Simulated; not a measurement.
As3+, configuration [Ar] 3d10 4s2 (the NIST ground configuration). All-electron calculation, scalar-relativistic Kohn-Sham, exchange-only B88, spin-unpolarised, spherical densities, finite nucleus; Fermi nuclear charge, rms radius 4.0968 fm. Program: a radial shooting solver on a logarithmic mesh with Libxc functionals.

Local quantities along the radius. ELF = 1/(1 + alpha^2) is the electron localisation function; alpha = (tau - tau_W)/tau_unif compares the Pauli kinetic energy density with that of the uniform gas. tau is taken from the large components.

r (bohr),ELF,alpha
0.003372,1.000,0.01999
0.004391,1.000,0.02157
0.005718,0.999,0.02406
0.007505,0.999,0.02814
0.009773,0.999,0.03453
0.01273,0.998,0.04525
0.01657,0.996,0.06445
0.02175,0.989,0.1035
0.02832,0.967,0.1858
0.03688,0.875,0.3782
0.04841,0.591,0.8313
0.06303,0.322,1.451
0.08207,0.334,1.412
0.1069,0.588,0.8366
0.1403,0.780,0.5307
0.1827,0.752,0.5745
0.2378,0.423,1.168
0.3097,0.241,1.776
0.4065,0.541,0.9217
0.5293,0.761,0.5605
0.6893,0.741,0.5918
0.8975,0.517,0.9661
1.178,0.235,1.805
1.534,0.254,1.714
1.997,0.585,0.8430
2.622,0.842,0.4325
3.414,0.898,0.3372
4.445,0.845,0.4281

On this mesh the ELF has minima near r = 0.072, 0.31, 1.3 bohr, which separate the shells, and maxima near 0.0017 (1.00), 0.16 (0.80), 0.61 (0.77), 3.4 (0.90).

Time and hardware: the run behind this took 0.09 s on one thread of Arm Neoverse V2. The host was shared with other jobs.
